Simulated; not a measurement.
Harmonic frequencies (cm⁻¹) at PBE0-D4/def2-TZVP from the program: 239, 415, 465, 518, 571, 686, 817, 942, 1052, 1199, 1292, 1502, 1996, 3060, 3119.

Problem. Which molecule is it?
A. `O[SiH]1[SiH2]S1`
B. `C1[O][AlH][S]1`
C. `[AlH2][O]C=S`
D. `[OH][AlH][CH]=S`

Solution. B.

Wall-clock times of runs on species here: PBE0-D4/def2-TZVP vibrational analysis (4 runs), 33 s to 2.2 min each. They ran on 2 threads of various AMD EPYC and Arm Neoverse processors. Shared hosts; development build.
